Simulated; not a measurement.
Consider the redistribution: `C[SiH2]CB(F)F` + `CBN(C)C` → `CN(C)B(F)F` + `CBC[SiH2]C`.

Computed with an electronic-structure code on PBE0-D4/def2-TZVP structures; ΔE is electronic, products minus reactants. CBS: MP2 limit from def2 TZ/QZ plus the TZ coupled-cluster correction, frozen cores. DFT in def2-TZVPP. B3LYP here is the variant with VWN-RPA as its local correlation; programs differ in this. Each species was taken in one conformer, which may not be the lowest.

Is it downhill or uphill in electronic energy at CCSD(T)/CBS, and by how much? (Estimate.)

The calculation gave: Uphill: ΔE = +0.30 eV.

What do these levels give: PBE0-D4, ωB97X-V, PBE, r2SCAN, B3LYP, MP2/def2-TZVPP, SCS-MP2/def2-TZVPP, CCSD/def2-TZVPP, CCSD(T)/def2-TZVPP, HF/CBS(def2), MP2/CBS(def2), CCSD/CBS(def2)? (Best estimate.)

The calculation gave: PBE0-D4 0.29, ωB97X-V 0.28, PBE 0.32, r2SCAN 0.27, B3LYP 0.28, MP2/def2-TZVPP 0.32, SCS-MP2/def2-TZVPP 0.30, CCSD/def2-TZVPP 0.29, CCSD(T)/def2-TZVPP 0.31, HF/CBS(def2) 0.17, MP2/CBS(def2) 0.30, CCSD/CBS(def2) 0.28 eV.

Largest T1 diagnostic among the species: 0.012.

In def2-TZVPP, CCSD(T) changes the Hartree–Fock value by +0.14 eV (the triples alone add +0.03 eV) and MP2 changes it by +0.14 eV. From PBE to PBE0 (25 % exact exchange), in def2-TZVPP and without D4, ΔE moves by −0.04 eV.

Wall-clock times of runs on species here: CCSD(T)/def2-TZVPP single point (4 runs), 7.5 s to 11 min each. They ran on 2 to 4 threads of AMD EPYC 7R13 or Arm Neoverse V1 (where recorded), plus one NVIDIA H100 GPU for 2 of the runs. Some shared hosts and GPUs; development build.
